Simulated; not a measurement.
The numbers below are computed, except where a source is named.
Task: Ac XXXV, configuration [Kr] 4d10 4f9. Code: a radial shooting solver on a logarithmic mesh with Libxc functionals. Model: Dirac Kohn-Sham, exchange-only PBE, spin-unpolarised, spherical densities, finite nucleus; open shells fill j = l - 1/2 first; Fermi nuclear charge, rms radius 5.6697 fm. Some entries of the table are withheld. Estimate them.

| orbital | occ. | eigenvalue (hartree) | <r^2> (bohr^2) |
|---|---|---|---|
| 1s1/2 | 2 | -3966.664 | 0.0002874 |
| 2s1/2 | 2 | -766.4954 | 0.004255 |
| 2p1/2 | 2 | -740.5405 | 0.002949 |
| 2p3/2 | 4 | -621.0389 | 0.004117 |
| 3s1/2 | 2 | -222.5571 | 0.02738 |
| 3p1/2 | 2 | (1) | 0.02465 |
| 3p3/2 | 4 | (2) | 0.03072 |
| 3d3/2 | 4 | -164.0665 | (3) |
| 3d5/2 | 6 | -158.3913 | (4) |
| 4s1/2 | 2 | -84.38679 | (5) |
| 4p1/2 | 2 | -79.05297 | 0.1212 |
| 4p3/2 | 4 | -71.47324 | 0.1451 |
| 4d3/2 | 4 | -62.88235 | 0.1414 |
| 4d5/2 | 6 | -61.41000 | 0.1485 |
| 4f5/2 | 6 | -50.38032 | 0.1318 |
| 4f7/2 | 3 | -49.97392 | 0.1347 |

Result: 
(1) 3p1/2 eigenvalue (hartree): -210.6847
(2) 3p3/2 eigenvalue (hartree): -183.2394
(3) 3d3/2 <r^2> (bohr^2): 0.02313
(4) 3d5/2 <r^2> (bohr^2): 0.02475
(5) 4s1/2 <r^2> (bohr^2): 0.1221

The run behind this took 0.1 s of wall time on one thread (processor not recorded).
